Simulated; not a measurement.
The radium ion Ra+, configuration [Rn] 7s1. Calculated with a radial shooting solver on a logarithmic mesh with Libxc functionals: scalar-relativistic Kohn-Sham, MS2 meta-GGA, spin-polarised, spherical densities, finite nucleus; open shells are filled with parallel spins first (spin-orbit coupling, left out, can overturn this in heavy ions); meta-GGA in the generalised Kohn-Sham scheme; Fermi nuclear charge, rms radius 5.7211 fm.

Normalised radial functions P(r) = r R(r), r in bohr:

r,5d up,5d down,6p up
0.002045,0.0001,0.0001,0.0050
0.002816,0.0003,0.0003,0.0083
0.003879,0.0007,0.0007,0.0138
0.005341,0.0016,0.0016,0.0225
0.007356,0.0037,0.0037,0.0359
0.01013,0.0085,0.0085,0.0555
0.01395,0.0189,0.0189,0.0818
0.01921,0.0405,0.0405,0.1119
0.02646,0.0826,0.0827,0.1356
0.03643,0.1563,0.1564,0.1328
0.05017,0.2654,0.2656,0.0780
0.0691,0.3848,0.3850,-0.0372
0.09515,0.4315,0.4318,-0.1623
0.131,0.2785,0.2786,-0.1774
0.1805,-0.1219,-0.1219,0.0022
0.2485,-0.5469,-0.5473,0.2386
0.3422,-0.5508,-0.5512,0.2102
0.4713,0.0573,0.0574,-0.1528
0.649,0.8470,0.8476,-0.4186
0.8938,1.1615,1.1620,-0.1592
1.231,0.8684,0.8679,0.4361
1.695,0.3987,0.3973,0.8016
2.334,0.1118,0.1131,0.6962
3.215,0.0166,0.0173,0.3633
4.427,0.0011,0.0011,0.1127
6.097,0.0000,0.0000,0.0215
8.396,0.0000,0.0000,0.0016
11.56,0.0000,0.0000,0.0000

5d up: eigenvalue -75.251 eV, 2 radial nodes at r = 0.166, 0.461 bohr, <r> = 0.995 bohr, 90 % of the charge inside 1.46 bohr. 5d down: eigenvalue -75.209 eV, 2 radial nodes at r = 0.166, 0.461 bohr, <r> = 0.995 bohr, 90 % of the charge inside 1.46 bohr. 6p up: eigenvalue -22.424 eV, 4 radial nodes at r = 0.0631, 0.180, 0.419, 0.979 bohr, <r> = 2.09 bohr, 90 % of the charge inside 3.03 bohr.

Timing: the run behind this took 0.4 s (wall time) on one thread (processor not recorded).
